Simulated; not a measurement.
Reactions of `[SiH3]C1=CO[SiH2]1`.

Calculated with an electronic-structure code (gas phase, PBE0-D4/def2-TZVP geometries, no zero-point term in ΔE). CCSD(T)/CBS adds triple-zeta CCSD(T) − MP2 to the extrapolated MP2 energy (def2 sets, frozen cores). Functionals use def2-TZVPP. B3LYP here is the variant with VWN-RPA as its local correlation; programs differ in this. For Ga outer-core shells are correlated without core-valence functions, which leaves a few kJ/mol of doubt a bond. Scalar relativity is left out up to krypton. Each species was taken in one conformer, which may not be the lowest.

```csv
reaction,B3LYP-D4 (kJ/mol),CCSD(T)/CBS(def2) (kJ/mol)
`[SiH3]C1=CO[SiH2]1` + `[CH2]1[NH][AlH]1` → `[SiH3][N]1[CH2][AlH]1` + `C1=C[SiH2]O1`,-48,-48
`[SiH3]C1=CO[SiH2]1` + `CC(N)N` → `CC(N)N[SiH3]` + `C1=C[SiH2]O1`,-24,-22
`[SiH3]C1=CO[SiH2]1` + `[OH][Ga]([OH])[F]` → `[OH][Ga]([F])[O][SiH3]` + `C1=C[SiH2]O1`,-75,-75
`[SiH3]C1=CO[SiH2]1` + `NC(O)(F)F` → `NC(F)(F)O[SiH3]` + `C1=C[SiH2]O1`,-63,-61
`[SiH3]C1=CO[SiH2]1` + `C=CNC` → `C=CN(C)[SiH3]` + `C1=C[SiH2]O1`,-29,-33
`[SiH3]C1=CO[SiH2]1` + `CC[SiH2]O` → `CC[SiH2]O[SiH3]` + `C1=C[SiH2]O1`,-85,-83
```

Largest T1 diagnostic: 0.015, for `[CH2]1[NH][AlH]1`.

Wall times of runs on species here: CCSD(T)/def2-TZVPP single point (14 runs), 3.6 s to 18 min each. They ran on 2 to 4 threads of various AMD EPYC, Arm Neoverse and Intel Xeon processors (where recorded), plus one NVIDIA H100 GPU for one of the runs. Some shared hosts and GPUs; development build.
